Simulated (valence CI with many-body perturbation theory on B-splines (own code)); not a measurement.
Results of a calculation; reference values are marked as such.
Sensitivity of CI+MBPT for Hs XLIV

Level of theory: configuration interaction combined with many-body perturbation theory (CI+MBPT): five valence electrons over a frozen Dirac-Fock core [Kr] 4d10 4f14, radial functions for each j: 6 s, 6 p, 5 d, 3 f, 1 g, with the one-electron correlation potential Σ1, the two-electron term Σ2, the three-electron term Σ3, Breit, model QED; selected CI, second order for the rest, scaled by the run's own slope (own B-spline code, finite nucleus).

The last digits are not significant, and no measured levels were compared; by estimate large intervals hold to a few tenths of a per cent, small ones and those within an open d or f shell to about a per cent. The list stops below the first excitations out of the core. The start configuration was taken from a lighter ion of the sequence.

The reference run has the lowest level (5s^2 5p1/2^2 5p3/2) J=3/2 and an ionisation energy of 1710.31 eV. Its largest variational space holds 9998 state functions.

Levels are named by their leading jj configuration (3d3/2^4 stands for four electrons in 3d with j = 3/2), which in mixed levels can hold well under half, so a name can repeat and another be missing.

Changed runs:
A. correlating orbitals by l 3 3 3 2 1 → 4 4 0 0 0; Breit term on → off; QED terms on → off
B. correlating orbitals by l 3 3 3 2 1 → 3 2 2 1 3
C. natural orbitals for correlation on → off; highest l in the core sums 6 → 3
D. start configuration 5s2 5p3 → 5s5 (bad on purpose)

Excitation energies of the reference run in cm⁻¹, and shifts in cm⁻¹:

```
                     Level  Reference       A       B      C
(5s^2 5p1/2^2 5d3/2) J=3/2    1261240   +6065     -35  -1116
(5s^2 5p1/2^2 5d5/2) J=5/2    1596340   +9748     -28  +2455
(5s^2 5p1/2 5p3/2^2) J=3/2    1639590  +17408     -26  -1877
(5s^2 5p1/2 5p3/2^2) J=5/2    1673440  +18010    -8.2  -1062
(5s^2 5p1/2 5p3/2^2) J=1/2    1719910  +18015     +42   +124
(5s 5p1/2^2 5p3/2^2) J=5/2    2474420  +19455     +51  -1688
(5s 5p1/2^2 5p3/2^2) J=1/2    2574500  +19845    +117  +2409
(5s 5p1/2^2 5p3/2^2) J=3/2    2581700  +19906     +97  +5433
    Ionisation energy (eV)    1710.31   +1.68  -0.019  -0.51
```

Run D: It gave no result: a shell was given more electrons than it holds. The program said: "a valence shell holds more than 4l+2 electrons".

Time and hardware: 4 of the runs behind this needed 42 to 75 s of wall time each, on one thread of Intel Xeon Platinum 8559C (Emerald Rapids). The hosts were shared, so the times are rough.
